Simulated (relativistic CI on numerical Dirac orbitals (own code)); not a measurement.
**One change at a time: Rn⁶⁹⁺**

Base calculation: Dirac-Coulomb-Breit CI, separate exchange-only KLI orbitals for each configuration, a model potential for QED, unscaled Slater integrals.

CI space (outside the closed core [Ne]): 3s2 3p5, 3s2 3p4 3d, 3s 3p6, 3s 3p5 3d, 3s 3p4 3d2, 3p6 3d, 3s2 3p3 3d 4p, 3s2 3p4 4s, 3s 3p4 3d 4s, 3p6 4s, 3s2 3p4 4p, 3p6 4p, 3s2 3p3 3d2, 3s2 3p2 3d3, 3s 3p3 3d3, 3s2 3p2 3d2 4s, 3s2 3p2 3d2 4p. Double excitations out of closed p, d and f shells are left out; levels of such configurations are missing from the list, as are those of other unlisted configurations, and high levels can miss mixing partners.

Variants: (1) non-relativistic limit. Shifts of the energy above 3s2 3p5 2P°_3/2, in eV, for the lowest level and the first level of each name with at least 55 % of one term (blank where a level changes its place among those of its configuration and J or its character, or is not in the variant):

```tsv
Level	Base	Δ(1)
3s2 3p5 2P°_3/2	0.00	0.00
3s2 3p4 3d 4F_9/2	449.65	-182.77
3s2 3p4 3d 2P_1/2	460.13	-191.19
3s2 3p4 3d 2D_5/2	485.48	
3s2 3p5 2P°_1/2	725.75	-725.75
3s 3p6 2S_1/2	970.52	-788.72
3s2 3p4 3d 4D_1/2	998.99	
3s2 3p4 3d 2G_7/2	1021.00	-739.79
3s2 3p4 3d 2G_9/2	1179.29	-898.08
```

At this charge energies of transitions that change n are usually good to better than 1 %, and those within a shell (Δn = 0) to a few per cent.

Ionisation energy from the two ground configurations alone: base 8405.77 eV. The NIST ASD value (theoretical) is 8410 eV.

LS names give the leading component of a level, which can be under half, so a name can repeat, a term be missing and a line seem to break the LS rules.

Cost: of two timed runs behind this, the shorter took 1 s of wall time and the longer 1.4 s, on one thread of Arm Neoverse V1. The hosts were shared with other jobs.
